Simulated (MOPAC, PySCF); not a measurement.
diborane(6), B2H6, neutral singlet in the gas phase. 

Cartesian coordinates (Å):
```xyz
8

B      0.8881    -0.0013     0.0032
B     -0.8881     0.0014    -0.0032
H     -0.0036    -0.0002     0.9878
H      0.0036     0.0002    -0.9878
H      1.4732     1.0478     0.0056
H      1.4700    -1.0523     0.0051
H     -1.4700     1.0523    -0.0051
H     -1.4732    -1.0478    -0.0056
```
Charge 0, spin multiplicity 1.

All levels are single points at this geometry (B3LYP-D3(BJ)/def2-SVP); Pople sets use spherical d functions. Orbital energies aren't observables, and empty levels follow the basis.

| level | HOMO (eV) | LUMO (eV) | gap (eV) | dipole (D) | vertical IE, Delta-SCF (eV) |
|---|---|---|---|---|---|
| B3LYP-D3(BJ)/def2-SVP in PySCF | -8.97 | -1.12 | 7.86 | 0.00 | 11.70 |
| ωB97X-D3(BJ)/def2-SVP in PySCF | -11.78 | 1.28 | 13.06 | 0.00 | 12.15 |
| B3LYP/6-31G* in PySCF | -8.92 | -0.84 | 8.09 | 0.00 | 11.70 |
| BP86/6-31G* in PySCF | -7.80 | -1.80 | 6.01 | 0.00 | – |
| M06-2X/6-31G* in PySCF | -10.47 | 0.32 | 10.79 | 0.00 | – |
| SVWN5/6-31G* in PySCF | -7.63 | -1.99 | 5.64 | 0.00 | 11.23 |
| HF/3-21G in PySCF | -12.85 | 2.90 | 15.75 | 0.00 | – |
| HF/6-31G* in PySCF | -12.77 | 3.27 | 16.05 | 0.00 | 12.10 |
| PM3 in MOPAC | -12.46 | -0.16 | 12.31 | 0.00 | – |
